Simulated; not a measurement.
Reaction (substitution at a C–C bond): `C#C[CH](C)[SnH3]` + HCl → `C#C[CH](Cl)[SnH3]` + CH₄

Gas-phase electronic energies from the program, PBE0-D4/def2-TZVP geometries. CCSD(T)/CBS adds triple-zeta CCSD(T) − MP2 to the extrapolated MP2 energy (def2 sets, frozen cores). This one scheme is used for every species. DFT in def2-TZVPP. Elements past krypton have def2 core potentials. For Sn outer-core shells are correlated without core-valence functions, which leaves a few kJ/mol of doubt a bond.

| level | ΔE (kcal/mol) | difference from CCSD(T)/CBS |
| --- | --- | --- |
| PBE-D4 | 4.8 | -2.0 |
| ωB97M-V | 6.0 | -0.8 |
| r2SCAN | 5.0 | -1.8 |
| HF/def2-TZVPP | 6.5 | -0.3 |
| MP2/def2-TZVPP | 7.1 | 0.3 |
| CCSD/def2-TZVPP | 7.7 | 0.9 |
| CCSD(T)/def2-TZVPP | 7.2 | 0.4 |
| SCS-MP2/def2-QZVPP | 6.4 | -0.4 |
| MP2/CBS(def2) | 6.7 | -0.1 |
| CCSD/CBS(def2) | 7.2 | 0.4 |
| CCSD(T)/CBS | 6.8 | 0 |

Largest T1 diagnostic among the species: 0.013.

From PBE to PBE0 (25 % exact exchange), in def2-TZVPP and without D4, ΔE moves by +1.4 kcal/mol.

CCSD(T)/CBS has its own doubt, a few kJ/mol and more with outer-core shells, so smaller differences from it don't rank the levels.

Wall-clock times of runs on species here: MP2/def2-QZVPP single point (2 runs), 5.5 to 18 s each. They ran on 2 to 4 threads of AMD EPYC 7R13 or Arm Neoverse V2, plus one NVIDIA H100 GPU for one of the runs. Shared hosts and GPUs; development build.
